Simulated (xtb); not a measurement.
xtb input (GFN2-xTB):

```bash
xtb mol.xyz --gfn 2 --ohess tight --chrg 1 --uhf 0
```
mol.xyz:
```
3

Sb     0.77824785     0.35585365     0.25932645
F     -0.50756827     0.82990882    -0.97207809
F     -0.31792130    -1.17225282     0.70468437
```

Output:

```
           -------------------------------------------------
          |                Calculation Setup                |
           -------------------------------------------------

           -------------------------------------------------
          |                 G F N 2 - x T B                 |
           -------------------------------------------------

        Reference                      10.1021/acs.jctc.8b01176
      * Hamiltonian:
        H0-scaling (s, p, d)           1.850000    2.230000    2.230000
        zeta-weighting                 0.500000
      * Dispersion:
        s8                             2.700000
        a1                             0.520000
        a2                             5.000000
        s9                             5.000000
      * Repulsion:
        kExp                           1.500000    1.000000
        rExp                           1.000000
      * Coulomb:
        alpha                          2.000000
        third order                    shell-resolved
        anisotropic                    true
        a3                             3.000000
        a5                             4.000000
        cn-shift                       1.200000
        cn-exp                         4.000000
        max-rad                        5.000000

          ...................................................
          :                      SETUP                      :
          :.................................................:
          :  # basis functions                  18          :
          :  # atomic orbitals                  17          :
          :  # shells                            7          :
          :  # electrons                        18          :
          :  max. iterations                   250          :
          :  Hamiltonian                  GFN2-xTB          :
          :  restarted?                      false          :
          :  GBSA solvation                  false          :
          :  PC potential                    false          :
          :  electronic temp.          300.0000000     K    :
          :  accuracy                    1.0000000          :
          :  -> integral cutoff          0.2500000E+02      :
          :  -> integral neglect         0.1000000E-07      :
          :  -> SCF convergence          0.1000000E-05 Eh   :
          :  -> wf. convergence          0.1000000E-03 e    :
          :  Broyden damping             0.4000000          :
          :  net charge                          1          :
          :  unpaired electrons                  0          :
          ...................................................

 iter      E             dE          RMSdq      gap      omega  full diag
   1    -11.1970380 -0.111970E+02  0.222E+01    2.43       0.0  T
   2    -11.1959345  0.110354E-02  0.111E+01    3.76       1.0  T
   3    -10.9926204  0.203314E+00  0.894E+00    1.45       1.0  T
   4    -11.2198137 -0.227193E+00  0.314E+00    3.44       1.0  T
   5    -11.2304441 -0.106304E-01  0.159E+00    3.12       1.0  T
   6    -11.2300596  0.384511E-03  0.129E+00    2.62       1.0  T
[...]
It seems to be the C2v point group
     1  51 Sb   2.975 --     2 F    1.487     3 F    1.487
     2   9 F    1.566 --     1 Sb   1.487
     3   9 F    1.566 --     1 Sb   1.487
 ---------------------------------------------------------------------------

Topologies differ in total number of bonds
Writing topology from bond orders to xtbtopo.mol

molecular dipole:
                 x           y           z       tot (Debye)
 q only:        1.532       0.650       0.549
   full:        2.245       0.943       0.801       6.514
molecular quadrupole (traceless):
                xx          xy          yy          xz          yz          zz
 q only:        1.966       1.460      -0.903       1.220       0.576      -1.063
  q+dip:        3.671       2.475      -1.817       1.928       1.602      -1.854
   full:        2.527       0.911      -1.689       0.111       3.049      -0.838

           -------------------------------------------------
          |                Geometry Summary                 |
           -------------------------------------------------

      molecular mass/u    :      159.7565900
   center of mass at/Å    :        0.5062053       0.2189058       0.1823671
  moments of inertia/u·Å² :        0.5553600E+02   0.6477848E+02   0.1203145E+03
rotational constants/cm⁻¹ :        0.3035442E+00   0.2602351E+00   0.1401131E+00

           -------------------------------------------------
          |               Frequency Printout                |
           -------------------------------------------------
 projected vibrational frequencies (cm⁻¹)
eigval :       -0.00    -0.00    -0.00     0.00     0.00     0.00
eigval :      181.24   436.57   456.05
 reduced masses (amu)
   1: 23.85   2: 97.67   3:104.05   4: 83.90   5: 55.04   6: 20.17   7: 28.16   8: 32.16
   9: 34.28
 IR intensities (km·mol⁻¹)
   1:  1.14   2: 13.68   3:  8.37   4:  7.90   5:  1.81   6:  0.83   7: 11.03   8: 44.66
   9: 29.61
 Raman intensities (Ä⁴*amu⁻¹)
   1:  0.00   2:  0.00   3:  0.00   4:  0.00   5:  0.00   6:  0.00   7:  0.00   8:  0.00
   9:  0.00
 output can be read by thermo (or use thermo option).
 writing <g98.out> molden fake output.
 recommended (thermochemical) frequency scaling factor: 1.0
           -------------------------------------------------
          |             Thermodynamic Functions             |
           -------------------------------------------------

c2v symmetry found (for desy threshold:  0.10E+00) used in thermo

          ...................................................
          :                      SETUP                      :
          :.................................................:
          :  # frequencies                           3      :
          :  # imaginary freq.                       0      :
          :  linear?                             false      :
          :  only rotor calc.                    false      :
          :  symmetry                              c2v      :
          :  rotational number                       2      :
          :  scaling factor                  1.0000000      :
          :  rotor cutoff                   50.0000000 cm⁻¹ :
          :  imag. cutoff                  -20.0000000 cm⁻¹ :
          :.................................................:

    mode    ω/cm⁻¹     T·S(HO)/kcal·mol⁻¹    T·S(FR)/kcal·mol⁻¹   T·S(vib)
   ------------------------------------------------------------------------
       1    181.24    -0.69039 ( 99.42%)    -0.67470 (  0.58%)    -0.69030
   ------------------------------------------------------------------------

   temp. (K)  partition function   enthalpy   heat capacity  entropy
                                   cal/mol     cal/K/mol   cal/K/mol   J/K/mol
 298.15  VIB   2.20                  705.890      4.598      3.931
         ROT  0.251E+05              888.752      2.981     23.115
         INT  0.552E+05             1594.643      7.579     27.046
         TR   0.195E+28             1481.254      4.968     41.096
         TOT                        3075.8968    12.5472    68.1418   285.1055

       T/K    H(0)-H(T)+PV         H(T)/Eh          T*S/Eh         G(T)/Eh
Note: The following floating-point exceptions are signalling: IEEE_UNDERFLOW_FLAG IEEE_DENORMAL
normal termination of xtb
   ------------------------------------------------------------------------
    298.15    0.490175E-02    0.734820E-02    0.323764E-01   -0.250282E-01
   ------------------------------------------------------------------------

         :::::::::::::::::::::::::::::::::::::::::::::::::::::
         ::                  THERMODYNAMIC                  ::
         :::::::::::::::::::::::::::::::::::::::::::::::::::::
         :: total free energy         -11.254182238585 Eh   ::
         ::.................................................::
         :: total energy              -11.229154053947 Eh   ::
         :: zero point energy           0.002446449828 Eh   ::
         :: G(RRHO) w/o ZPVE           -0.027474634466 Eh   ::
         :: G(RRHO) contrib.           -0.025028184638 Eh   ::
         :::::::::::::::::::::::::::::::::::::::::::::::::::::

optimized geometry written to: xtbopt.xyz

           -------------------------------------------------
          | TOTAL ENERGY              -11.229154053947 Eh   |
          | TOTAL ENTHALPY            -11.221805850622 Eh   |
          | TOTAL FREE ENERGY         -11.254182238585 Eh   |
          | GRADIENT NORM               0.000023901102 Eh/α |
          | HOMO-LUMO GAP               2.904587525713 eV   |
           -------------------------------------------------

------------------------------------------------------------------------
------------------------------------------------------------------------
 total:
 SCF:
 ANC optimizer:
 analytical hessian:
```

It need not be the lowest isomer of its formula.
